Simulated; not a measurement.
Species: the berkelium ion Bk4+. Configuration: [Xe] 4f14 5d10 5f7 6p6 6f2 (not the ground configuration). All-electron calculation, Dirac Kohn-Sham, LDA (Slater exchange, Perdew-Wang correlation), spin-unpolarised, spherical densities, point nucleus; open shells fill j = l - 1/2 first. Program: a radial shooting solver on a logarithmic mesh with Libxc functionals.

Unscreened Slater integrals over Kohn-Sham orbitals (cm^-1). Large and small components are both included. Empty in this configuration: 6s1/2.

| integral | value |
|---|---|
| F0(6f5/2,6f5/2) | 58772 |
| F2(6f5/2,6f5/2) | 31892 |
| F4(6f5/2,6f5/2) | 21597 |
| F0(6f5/2,5f7/2) | 75289 |
| F2(6f5/2,5f7/2) | 15656 |
| F4(6f5/2,5f7/2) | 6781.9 |
| G2(6f5/2,5f7/2) | 4774.9 |
| G4(6f5/2,5f7/2) | 3845.9 |
| G6(6f5/2,5f7/2) | 3061.3 |
| F0(6f5/2,5f5/2) | 75429 |
| F2(6f5/2,5f5/2) | 15379 |
| F4(6f5/2,5f5/2) | 6641.0 |
| G0(6f5/2,5f5/2) | 4028.8 |
| G2(6f5/2,5f5/2) | 4768.1 |
| G4(6f5/2,5f5/2) | 3820.2 |
| F0(6f5/2,6p3/2) | 72242 |
| F2(6f5/2,6p3/2) | 22870 |
| G2(6f5/2,6p3/2) | 7982.8 |
| G4(6f5/2,6p3/2) | 5928.9 |
| F0(6f5/2,6s1/2) | 73927 |
| G3(6f5/2,6s1/2) | 2544.4 |
| F0(5f7/2,5f7/2) | 183700 |
| F2(5f7/2,5f7/2) | 93048 |
| F4(5f7/2,5f7/2) | 61318 |
| F6(5f7/2,5f7/2) | 45216 |
| F0(5f7/2,5f5/2) | 185480 |
| F2(5f7/2,5f5/2) | 93915 |
| F4(5f7/2,5f5/2) | 61894 |
| G2(5f7/2,5f5/2) | 93777 |
| G4(5f7/2,5f5/2) | 61818 |
| G6(5f7/2,5f5/2) | 45592 |
| F0(5f7/2,6p3/2) | 142880 |
| F2(5f7/2,6p3/2) | 62587 |
| G2(5f7/2,6p3/2) | 36990 |
| G4(5f7/2,6p3/2) | 28359 |
| F0(5f7/2,6s1/2) | 165500 |
| G3(5f7/2,6s1/2) | 51470 |
| F0(5f5/2,5f5/2) | 187320 |
| F2(5f5/2,5f5/2) | 94864 |
| F4(5f5/2,5f5/2) | 62540 |
| F0(5f5/2,6p3/2) | 143580 |
| F2(5f5/2,6p3/2) | 62009 |
| G2(5f5/2,6p3/2) | 35547 |
| G4(5f5/2,6p3/2) | 27428 |
| F0(5f5/2,6s1/2) | 166650 |
| G3(5f5/2,6s1/2) | 50465 |
| F0(6p3/2,6p3/2) | 125400 |
| F2(6p3/2,6p3/2) | 69177 |
| F0(6p3/2,6s1/2) | 137020 |
| G1(6p3/2,6s1/2) | 81030 |
| F0(6s1/2,6s1/2) | 154950 |

Time and hardware: the run behind this took 0.23 s on one thread (processor not recorded).
